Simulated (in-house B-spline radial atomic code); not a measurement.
Configurations of Sg+, with energies counted from [Rn] 5f14 6d3 7s2. Method: Dirac-Hartree-Fock, average of configuration, Fermi nucleus of rms radius 5.96664 fm. Calculated with a radial B-spline atomic code at the basis-set limit. Energies include first-order Breit, QED and recoil terms.

Occupations are held fixed; configurations that lie above the ionisation limit could autoionise.

```tsv
configuration	E - E(ref) (eV)	highest orbital	its <r> (bohr)
[Rn] 5f14 6d3 7s1 8g1	14.987	8g7/2	42.95
[Rn] 5f13 6d3 7s2 10s1	42.585	10s1/2	18.4
[Rn] 5f13 6d3 7s2 10p1	42.978	10p3/2	22.36
[Rn] 5f13 6d3 7s2 8g1	43.968	8g7/2	42.95
[Xe] 4f14 5d10 5f14 6s2 6p5 6d3 7s2 10s1	57.097	10s1/2	18.45
[Xe] 4f14 5d10 5f14 6s2 6p5 6d3 7s2 8f1	57.774	8f5/2	23.16
```

Problem. Order these further configurations by energy, lowest first.
A. [Xe] 4f14 5d10 5f14 6s2 6p5 6d4 7s2
B. [Rn] 5f13 6d3 6g1 7s2
C. [Rn] 5f14 6d2 7s2 10p1
D. [Rn] 5f14 6d3 7s1 11f1
E. [Rn] 5f14 6d2 7s2 11s1

Solution. C (13.534 eV), E (13.83 eV), D (15.157 eV), A (43.211 eV), B (43.306 eV).

Problem. How far above the reference does [Rn] 5f14 6d3 7s1 9p1 lie?

Solution. 13.128 eV; its least bound orbital is 9p3/2 with <r> = 15.19 bohr.

Problem. How far above the reference does [Rn] 5f14 6d2 7s2 11g1 lie?

Solution. 14.91 eV; its least bound orbital is 11g7/2 with <r> = 85.67 bohr.

Cost: 14 timed runs behind this needed 1.9 to 11 s of wall time each (median 4.3 s), on one thread (processor not recorded).
